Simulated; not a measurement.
Excited configurations of Pa: one electron is placed in a higher orbital outside [Rn] 5f2 7s2. The ground configuration is [Rn] 5f2 6d1 7s2. Calculated with a radial shooting solver on a logarithmic mesh with Libxc functionals: scalar-relativistic Kohn-Sham, PBE, spin-polarised, spherical densities, finite nucleus; open shells are filled with parallel spins first (spin-orbit coupling, left out, can overturn this in heavy ions); Fermi nuclear charge, rms radius 5.6995 fm. Excitation = E - E(ground); binding = E(ion) - E, where the ion is the core of charge +1; n* = 1/sqrt(2 binding) in atomic units, and the quantum defect is n - n*.

outer orbital  excitation (eV)  binding (eV)     n*  quantum defect  <r> (bohr)
6f                       4.668         0.990  3.707           2.293       15.95
7p                       1.719         3.939  1.859           5.141       5.506
7d                       4.074         1.584  2.931           4.069       11.06
7f                       4.950         0.708  4.384           2.616       26.88

The Delta-SCF ionisation energy is 5.658 eV (NIST Atomic Spectra Database: 5.9 eV, semi-empirical). Self-interaction in the functional shifts the binding energies and quantum defects, so they are the method's values and not measured ones. Open shells are spherical and high-spin; term and fine-structure splittings are not resolved. Spin-orbit splitting is averaged out at the scalar-relativistic level.

Time and hardware: 6 timed runs behind this took 0.33 to 0.62 s of wall time each (median 0.4 s), on one thread (processor not recorded).
